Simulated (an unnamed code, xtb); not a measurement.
Molecule: sum formula AlHCl2 (charge 0, singlet). SMILES: [Cl][AlH][Cl]

Atoms: Cl1, Al2, Cl3, H4. Bonds: Cl1-Al2, Al2-Cl3, Al2-H4.

Optimised bond lengths (Å) and angles (degrees) at several levels: GFN-FF with xtb; GFN1-xTB with xtb; HF/def2-TZVP with the unnamed code; PBE/def2-TZVP with the unnamed code; r2SCAN/def2-TZVP with the unnamed code; wB97X-V/def2-TZVP with the unnamed code; MP2/def2-TZVP with the unnamed code.

```json
[
 {"coordinate": "Cl1-Al2", "GFN-FF": "2.178", "GFN1-xTB": "2.070", "HF/def2-TZVP": "2.085", "PBE/def2-TZVP": "2.098", "r2SCAN/def2-TZVP": "2.084", "wB97X-V/def2-TZVP": "[?]", "MP2/def2-TZVP": "2.087"},
 {"coordinate": "Al2-Cl3", "GFN-FF": "2.178", "GFN1-xTB": "2.070", "HF/def2-TZVP": "2.085", "PBE/def2-TZVP": "2.098", "r2SCAN/def2-TZVP": "2.084", "wB97X-V/def2-TZVP": "[?]", "MP2/def2-TZVP": "2.087"},
 {"coordinate": "Al2-H4", "GFN-FF": "1.603", "GFN1-xTB": "1.496", "HF/def2-TZVP": "1.553", "PBE/def2-TZVP": "1.574", "r2SCAN/def2-TZVP": "1.562", "wB97X-V/def2-TZVP": "[?]", "MP2/def2-TZVP": "1.556"},
 {"coordinate": "Cl1-Al2-Cl3", "GFN-FF": "121.9", "GFN1-xTB": "115.0", "HF/def2-TZVP": "118.5", "PBE/def2-TZVP": "118.5", "r2SCAN/def2-TZVP": "118.3", "wB97X-V/def2-TZVP": "118.1", "MP2/def2-TZVP": "118.1"},
 {"coordinate": "Cl1-Al2-H4", "GFN-FF": "119.1", "GFN1-xTB": "122.5", "HF/def2-TZVP": "120.7", "PBE/def2-TZVP": "120.8", "r2SCAN/def2-TZVP": "120.8", "wB97X-V/def2-TZVP": "121.0", "MP2/def2-TZVP": "120.9"}
]
```

Problem. Complete the blanks.

Solution. 
- Cl1-Al2, wB97X-V/def2-TZVP: 2.082
- Al2-Cl3, wB97X-V/def2-TZVP: 2.082
- Al2-H4, wB97X-V/def2-TZVP: 1.560
